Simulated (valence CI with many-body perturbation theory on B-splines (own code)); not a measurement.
Results of a calculation; reference values are marked as such.
**Sensitivity of CI+MBPT for Cn107+**

Level of theory: configuration interaction combined with many-body perturbation theory (CI+MBPT): three valence electrons over a frozen Dirac-Fock core [He], a basis of 6 s, 6 p, 5 d, 3 f, 1 g functions for each j, with the one-electron correlation potential Σ1 (screened to all orders), the two-electron term Σ2, the three-electron term Σ3, Breit, model QED; selected single and double excitations, second order for the rest, scaled by the run's own slope (own B-spline code, finite nucleus).

The last digits are not significant, and no measured levels were compared; by estimate large intervals hold to a few tenths of a per cent, small ones and those within an open d or f shell to about a per cent. The start configuration was taken from a lighter ion of the sequence.

The reference run has the lowest level (2s^2 2p1/2) J=1/2 and an ionisation energy of 53328.4 eV. Its largest variational space holds 3100 state functions.

Levels are named by their leading jj configuration (3d3/2^4 stands for four electrons in 3d with j = 3/2), which in mixed levels can hold well under half, so a name can repeat and another be missing. Letters in brackets count levels of one name in rising energy.

Changed runs:
A. Davidson tolerance 2e-05 → 0.001
B. factor on the speed of light 1 → 10; QED terms on → off
C. orbitals per symmetry with explicit Σ2 and valence Breit (the others get mean screening factors) 5 → 7
D. closed core [He] → [He] 2s1 (bad on purpose)

Excitation energies of the reference run in × 10³ cm⁻¹, and shifts in cm⁻¹:

```
                     Level  Reference  A           B       C
        (2s 2p1/2^2) J=1/2     4066.4  0    -2282711    -511
        (2s^2 2p3/2) J=3/2      92309  0   -91787137    +250
(2s 2p1/2 2p3/2) J=3/2 [a]      94838  0   -92809321    +322
    (2s 2p1/2 2p3/2) J=5/2      95112  0   -92834483    +763
(2s 2p1/2 2p3/2) J=3/2 [b]      96350  0   -93025763    +389
    (2s 2p1/2 2p3/2) J=1/2      96403  0   -92554634    +272
     (2p1/2^2 2p3/2) J=3/2     100429  0                -365
        (2s 2p3/2^2) J=5/2     187440  0  -184013975    +638
        (2s 2p3/2^2) J=1/2     189105  0  -184693946     +60
        (2s 2p3/2^2) J=3/2     189130  0  -184671106    +374
     (2p1/2 2p3/2^2) J=3/2     191890  0  -185585340    +414
     (2p1/2 2p3/2^2) J=5/2     191972  0  -185520657    +668
    Ionisation energy (eV)    53328.4  0    -12895.0  +0.066
```

A blank means that the level has no clear partner in that run.

No effect on these energies: A.

Run D: It gave no result: the perturbation theory needs a core of closed shells. The program said: "the core must hold closed shells only".

Timing: 4 of the runs behind this took 4.8 to 8.7 s of wall time each, on one thread of AMD EPYC 7R43 (Zen 3). The hosts were shared with other jobs, which can slow a run.
